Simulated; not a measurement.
Input (wB97X/def2-TZVPD):

Input:
```yaml
crystal:
  periodic: [false, false, false]
  atoms:
    - {symbol: Sn, position_ang: [-0.00000000, -0.00000000, -0.28454779]}
    - {symbol: O, position_ang: [0.00000000, 0.00000000, 1.77842369]}
basis:
  gaussian:
    orbitals: def2-TZVPD
hamiltonian:
  xc: {name: wB97X}
total_charge: -1
magnetization: {spin_polarized: true, initial_magnetization: 1}
```

End of the output:

```
integrals: 0.03 GiB planned
633 factors; their error is unknown
integrals: 0.07 GiB planned
175 factors; integrals over basis functions are off by at most 1.8e-5 eV
mean field: 0.43 GiB planned
mean field evaluation 1: about -7878.5761 eV, gradient 1.6e1 eV
mean field evaluation 2: about -7877.0700 eV, gradient 2.8e1 eV
mean field evaluation 4: about -7879.6286 eV, gradient 9.5e-1 eV
mean field evaluation 8: about -7879.6342 eV, gradient 1.0e-1 eV
mean field evaluation 16: about -7879.6881 eV, gradient 6.9e-3 eV
mean field evaluation 32: about -7879.6293 eV, gradient 1.4e0 eV
mean field -7879.68809854 eV, -289.5731965767 hartree, gradient 3.5e-5 eV, S^2 0.759913; 2 other end points of the search recorded, 0 dependent functions left out
reference -7879.68807668 eV, -289.5731957736 hartree; 16, 15 occupied and 80, 81 virtual orbitals, 633 factors
Total energy: -7879.68807668 eV, -289.5731957736 hartree
```

This state (charge -1, doublet) is run at the relaxed geometry of the species with charge 0 and multiplicity 3.
